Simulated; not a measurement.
Ideal-gas functions of FH$_{3}$NSSi, SMILES `N[SiH](F)[S]` radical at 800 K and 1 bar, from a frequency run at PBE0-D4/def2-TZVP.

Molar mass 96.18 g/mol, point group C1 (symmetry number 1), electronic degeneracy 2, moments of inertia 81.483, 140.859, 199.806 u Å². Harmonic wavenumbers (cm⁻¹, unscaled): 151, 210, 268, 317, 360, 529, 707, 835, 836, 893, 951, 1570, 2267, 3618, 3722.

Use S(trans) = R[1.5 ln M + 2.5 ln T − 1.1517]; rotational temperatures θ = 24.2544 K / I; S(rot) = R[ln(√π/σ · √(T³/θAθBθC)) + 1.5]; for each mode x = 1.438777 ν̃/T, S = R[x/(eˣ − 1) − ln(1 − e⁻ˣ)] and H = RT x/(eˣ − 1); 1 cm⁻¹ = 0.0119627 kJ/mol; R = 8.31446 J/(mol·K).

By hand: the entropy, in J/(mol·K).

Translation 186.3. Rotation: θ = 0.2977, 0.1722, 0.1214 K, giving 121.7. Vibration, mode by mode: 19.18, 16.46, 14.46, 13.10, 12.07, 9.04, 6.86, 5.67, 5.67, 5.21, 4.80, 1.99, 0.73, 0.09, 0.08, in all 115.4. Electronic 5.8. Sum 429.2 J/(mol·K).

By hand: H − E and G − E in kJ/mol, counted from the electronic energy.

Zero-point energy ½ × 17234 × 0.0119627 = 103.1; thermal vibration 46.1; translation, rotation and pV give 4 RT = 26.6. H − E = 175.8 kJ/mol, and G − E = 175.8 − 800 × 429.2/1000 = -167.6 kJ/mol.

Vibration gives 27 % of the entropy. The sum counts one conformer and one mirror image; others add a mixing term.

Wall times of runs on this molecule (7 atoms): PBE0-D4/def2-TZVP relaxation, 37 s; PBE0-D4/def2-TZVP vibrational analysis, 40 s. They ran on 4 threads of Intel Xeon 6975P-C. The hosts were shared, so the times are rough. The program was a development build.
